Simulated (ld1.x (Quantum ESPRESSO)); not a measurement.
## Scattering properties, TM potential for Np (Z = 93)

| Quantity | Value |
| --- | --- |
| Element | Np |
| Generator | ld1.x (Quantum ESPRESSO) 7.5 |
| Type | norm-conserving Troullier–Martins (Kleinman–Bylander form) |
| Functional | Wu–Cohen |
| Relativity | scalar-relativistic |
| Frozen core | [Rn] |
| Valence charge | 7 |
| Reference configuration | 5f4 6d1 7s1 7p1 |
| Partial waves | 7s (bound): rc 2.50 bohr; 7p (bound): rc 3.86 bohr; 6d (bound): rc 2.84 bohr; 5f (bound): rc 1.66 bohr |
| Local potential | all-electron potential smoothed inside 2.10 bohr (lloc = -1) |
| Core correction | none |

The phase is arctan(r·u′/u) with u = r·R(r), unwrapped; energies in Ry, scanned from -2 to 5 Ry. A pole is an energy at which the radial function vanishes at the test radius. The pseudo phase is shifted by a multiple of π to meet the all-electron one at the reference energy, and phase errors are pseudo minus all-electron; the curves can meet again beyond the range given. Levels narrower than the energy grid can be missing from the lists of poles.

Task: For each channel, where are the poles, and over which energies does the pseudopotential scatter like the atom?

Result:

```csv
channel,radius (bohr),reference energy (Ry),"poles, all-electron","poles, pseudo",unbroken range about the reference energy with phases within 0.05 rad,phase error 1 Ry above the reference energy (rad)
s,4.21,-0.38,"0.23, 3.74","0.20, 1.55, 4.69",below 0.7,-0.035
p,4.21,-0.13,"-1.85, 1.11, 4.99","0.82, 2.71",-1.8 to 0.6,-0.079
d,4.21,-0.25,"-0.02, 2.59","-0.02, 2.45",below 0.9,-0.017
f,4.21,-0.42,"-0.40, 1.73, 4.87","-0.40, 1.77",below 2.7,+0.018
```

Note: ghost states, extra bound levels that the all-electron valence spectrum of the same l lacks: s at -54.7 eV, p at -36.0 eV. A true bound ghost makes a file unfit for plane-wave use.

Phases in the p channel:

```csv
E (Ry),all-electron,pseudo
-2.00,1.346,-1.755
-1.52,-1.774,-1.790
-1.04,-1.841,-1.850
-0.56,-1.989,-1.996
-0.08,-2.805,-2.806
0.40,-4.407,-4.450
0.88,-4.657,-4.737
1.36,-4.758,-5.136
1.84,-4.848,-7.593
2.32,-5.013,-7.793
2.80,-6.031,-7.864
3.28,-7.524,-7.921
3.76,-7.719,-7.993
4.24,-7.792,-8.165
4.72,-7.835,-9.644
```

The phases are scanned on a grid, which can step over a narrow ghost, so a range of agreement may be shorter than given.

The run behind this needed 2.5 s on one thread (processor not recorded).
